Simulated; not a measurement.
Molecule: C₂H₅F₂Ge, net charge -1, singlet state. It need not be the lowest isomer of its formula. Whether it binds its extra electron was not tested at this geometry. 
Geometry from a B3LYP-D3(BJ)/def2-TZVP optimisation:
```
Ge
F 1 1.7980
F 1 1.7980 2 102.51
C 1 1.8500 2 111.35 3 119.15
H 4 1.0924 1 111.83 2 -173.89
H 4 1.0924 5 111.57 1 126.09
C 1 1.9965 2 96.74 3 -98.47
H 7 1.0916 1 110.15 2 51.76
H 7 1.0920 8 109.30 1 -120.61
H 7 1.0920 8 109.30 9 -118.79
```
Charge -1, spin multiplicity 1.

Basis-set convergence of Hartree-Fock and CCSD correlation energies (hartree) with the program. Correlated levels leave the core frozen unless marked. No spin-orbit coupling. Frozen are the shells of the preceding noble gas and the d and f shells that filled before the atom's block. Non-relativistic. This anion needs diffuse functions, which these sets lack.

```json
[
 {"basis": "cc-pVDZ", "functions": "108", "E(HF)": "-2352.91581", "E(corr, CCSD)": "-0.80315"},
 {"basis": "cc-pVTZ", "functions": "233", "E(HF)": "-2353.09393", "E(corr, CCSD)": "-1.01755"},
 {"basis": "cc-pVQZ", "functions": "438", "E(HF)": "___", "E(corr, CCSD)": "___"}
]
```

Problem. Some entries are withheld; supply them.

Solution. 
- cc-pVQZ, E(HF): -2353.12498
- cc-pVQZ, E(corr, CCSD): -1.09007
